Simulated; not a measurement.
Values are calculated unless marked as measured or tabulated.
All-electron atom: No3+ in [Rn] 5f12 7p1 (not the ground configuration).

Code: a radial shooting solver on a logarithmic mesh with Libxc functionals. Model: scalar-relativistic Kohn-Sham, PW91, spin-polarised, spherical densities, finite nucleus; open shells are filled with parallel spins first (spin-orbit coupling, left out, can overturn this in heavy ions); Fermi nuclear charge, rms radius 5.9 fm (estimated from 0.836 A^(1/3) + 0.57 fm).

Energy parts (hartree):
total: -36541.7184
kinetic: 45157.2075
electron-nucleus: -94384.0041
Hartree: 13257.6584
exchange-correlation: -572.5801

Orbitals (lengths in bohr, moments of r in powers of bohr; r(max) is where P^2 peaks):
orbital  occ.  eigenvalue (hartree)       <r^4>      <r>    r(max)      <r^2>
1s up       1             -5512.018   1.106e-07  0.01161  0.006634  0.0001927
1s down     1             -5512.018   1.106e-07  0.01161  0.006634  0.0001927
2s up       1             -1075.176  0.00001432  0.04870   0.04084   0.002838
2s down     1             -1075.175  0.00001431  0.04870   0.04084   0.002838
2p up       3             -856.2912  0.00001473  0.04691   0.03612   0.002706
2p down     3             -856.2905  0.00001473  0.04691   0.03612   0.002706
3s up       1             -281.1569   0.0005037   0.1261    0.1166    0.01824
3s down     1             -281.1445   0.0005037   0.1261    0.1166    0.01824
3p up       3             -221.7777   0.0006587   0.1329    0.1221    0.02051
3p down     3             -221.7645   0.0006586   0.1329    0.1221    0.02051
3d up       5             -178.2744   0.0005177   0.1216    0.1004    0.01727
3d down     5             -178.2637   0.0005176   0.1216    0.1004    0.01727
4s up       1             -76.77142    0.009679   0.2703    0.2584    0.08241
4s down     1             -76.76334    0.009679   0.2703    0.2584    0.08242
4p up       3             -57.46094     0.01430   0.2959    0.2815    0.09938
4p down     3             -57.45419     0.01430   0.2959    0.2815    0.09938
4d up       5             -40.88207     0.01751   0.3056    0.2839     0.1073
4d down     5             -40.87447     0.01750   0.3056    0.2839     0.1073
4f up       7             -24.33632     0.01737   0.2945    0.2420     0.1005
4f down     7             -24.32440     0.01735   0.2945    0.2421     0.1005
5s up       1             -18.92945      0.1539   0.5454    0.5236     0.3325
5s down     1             -18.89370      0.1536   0.5451    0.5234     0.3321
5p up       3             -12.69397      0.2644   0.6204    0.5883     0.4319
5p down     3             -12.64935      0.2639   0.6200    0.5879     0.4314
5d up       5              -6.95114      0.4967   0.7130    0.6537     0.5767
5d down     5              -6.90103      0.4965   0.7126    0.6532     0.5764
5f up       7              -1.70169       2.446   0.9739    0.7752      1.133
5f down     5              -1.65310       2.510   0.9779    0.7750      1.144
6s up       1              -3.77532       3.407    1.178     1.085      1.547
6s down     1              -3.73362       3.440    1.180     1.086      1.554
6p up       3              -2.27177       8.517    1.466     1.313      2.409
6p down     3              -2.24043       8.610    1.470     1.317      2.422
7p up       1              -0.75208       252.0    3.486     3.257      13.46

The highest occupied level is 7p up at -20.465 eV. The electron density at the nucleus is 1.637e+07 e/bohr^3 (large components only). The density falls to 0.001 e/bohr^3 at r = 4.34 bohr.

Time and hardware: the run behind this took 0.29 s (wall time) on one thread (processor not recorded).
